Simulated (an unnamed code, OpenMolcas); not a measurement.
How methods differ on CH8BNSi (SMILES BN(C)[SiH3])

CH8BNSi has 12 atoms, charge 0, and is taken as a singlet. SMILES: `BN(C)[SiH3]`. The coordinates come from a PBE0-D4/def2-TZVP relaxation.

```xyz
12

B     0.8898    0.8336    1.1042
N     0.0708    0.1363    0.2150
C    -1.3626   -0.0095    0.4406
Si    0.6929   -0.6178   -1.2373
H     2.0610    0.9241    0.8727
H     0.4048    1.3288    2.0834
H    -1.6434    0.4944    1.3654
H    -1.9380    0.4280   -0.3816
H    -1.6441   -1.0645    0.5209
H     0.3976   -2.0761   -1.2005
H     2.1502   -0.3832   -1.3249
H    -0.0022   -0.0492   -2.4241
```

Quantity: the energy change with the C3–H8 bond stretched from 1.095 to 1.642 Å, in eV. The values are calculated.

```json
{"level": "HF/6-31G* (spherical functions) (restricted)", "kind": "Hartree–Fock", "program": "unnamed code", "value (eV)": "2.25"}
{"level": "SVWN5/6-31G* (spherical functions) (restricted)", "kind": "LDA", "program": "unnamed code", "value (eV)": "1.80"}
{"level": "PBE/6-31G* (spherical functions) (restricted)", "kind": "GGA", "program": "OpenMolcas", "value (eV)": "1.79"}
{"level": "r2SCAN/6-31G* (spherical functions) (restricted)", "kind": "meta-GGA", "program": "unnamed code", "value (eV)": "1.90"}
{"level": "PBE0/6-31G* (spherical functions) (restricted)", "kind": "global hybrid", "program": "OpenMolcas", "value (eV)": "1.98"}
{"level": "CAM-B3LYP/6-31G* (spherical functions) (restricted)", "kind": "range-separated hybrid", "program": "unnamed code", "value (eV)": "2.01"}
{"level": "wB97X/6-31G* (spherical functions) (restricted)", "kind": "range-separated hybrid", "program": "unnamed code", "value (eV)": "2.04"}
{"level": "PBE-QIDH/6-31G* (spherical functions) (restricted)", "kind": "double hybrid", "program": "unnamed code", "value (eV)": "2.10"}
{"level": "BCCD(T)/6-31G* (spherical functions) (restricted)", "kind": "coupled cluster or CI", "program": "unnamed code", "value (eV)": "1.86"}
```

The first shape isn't each level's own minimum. The values span 1.79 to 2.25 eV.

Wall time of the runs with 12 atoms in the input: unnamed code (14 runs), 2.2 to 31 s each. They ran on one thread of various AMD EPYC, Arm Neoverse and Intel Xeon processors. Each time covers all that its run computed. The hosts were shared, so the times are rough. The unnamed code was a development build.
